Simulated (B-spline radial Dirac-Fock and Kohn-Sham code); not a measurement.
Radiative decay of the 1s hole in Ts

System: neutral tennessine, [Rn] 5f14 6d10 7s2 7p5 (predicted ground configuration).

These are calculated numbers from an atomic code on a B-spline grid; the model is independent-particle rates on relativistic LDA orbitals of the hole state (multipoles up to L = 3, Coulomb Auger matrix elements, transition energies from Dirac-Fock).

```
 line  multipole  energy (eV)  width (meV)  share (%)
 K-L1         M1     170367.8         1930      0.839
  Kα2         E1     171433.2        73800       32.1
  Kα1         E1     185262.2       101000       43.8
 K-M1         M1     203106.2          619      0.269
  Kβ3         E1     203643.9        11300       4.93
  Kβ1         E1     207036.1        25300       11.0
Kβ5''         E2     207884.3          689      0.300
 Kβ5'         E2     208424.2          647      0.281
 K-N1         M1     211764.6          194     0.0845
Kβ2''         E1     212034.4         2920       1.27
 Kβ2'         E1     213021.5         7370       3.21
 K-N4         E2     213442.0          238      0.104
 K-N5         E2     213593.3          228     0.0990
 K-O1         M1     214403.6         61.4     0.0267
 K-O2         E1     214529.2          849      0.369
 K-O3         E1     214817.7         2180      0.949
 K-O4         E2     215002.9         67.9     0.0295
 K-O5         E2     215043.0         64.4     0.0280
 K-P2         E1     215250.9          210     0.0915
 K-P3         E1            –          495      0.215
 K-Q3         E1     215415.7         48.7     0.0212
```

The listed lines hold 100.0 % of the radiative rate. A dash stands for an energy that rests on an unreliable hole state. The radiative width is 230 eV in the length form and 235 eV in the velocity form; the two differ because the transition energies are not eigenvalue differences of the potential that gave the orbitals. Kα2/Kα1 is 0.734 and Kβ/Kα is 0.307.
